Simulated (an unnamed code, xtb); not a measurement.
One start, two levels: TiCl2(OH), ligands placed rigidly round Ti1: trigonal pyramidal.

```xyz
5

Ti    -0.0343     0.7848     0.5835
Cl    -0.4754     1.3703    -1.4010
Cl    -1.8069    -0.3407     0.8230
O      0.8961    -0.5298     0.1294
H      1.4207    -1.2847    -0.1348
```
Charge 0, spin multiplicity 2.

With GFN2-xTB (xtb 6.7.1) the first stationary point (minimum) lies 27.3 kcal/mol below the start; the intended bonds are there, in a shape that is trigonal planar; point group C2v.

Task: What does B3LYP (VWN5)/def2-TZVP, unrestricted as run in the unnamed code give from the same start?

Result: The same connectivity: the first stationary point (minimum) lies 41.5 kcal/mol below the start; the intended bonds are there, in a shape that is trigonal planar; point group C2v.
Bonds (Å): Ti1–Cl2 2.227, Ti1–Cl3 2.227, Ti1–O4 1.771, O4–H5 0.957; angles (°): Cl2–Ti1–Cl3 120.4, Cl2–Ti1–O4 119.8, Cl3–Ti1–O4 119.8, Ti1–O4–H5 179.8. The multiplicity was held at 2; other spin states were not compared, and one may lie lower.
GFN2-xTB: This xTB method has no spin polarisation; the multiplicity only sets the occupations.
B3LYP (VWN5): <S²> = 0.75. Bonds are judged by distance (1.2 times the sum of covalent radii, 1.32 for bridging hydrogen, 1.5 where pieces are held stiffly; atoms across a flat four-ring of two O, N, S or halogen bridges, and doubly bridged s-block atoms, are not joined).
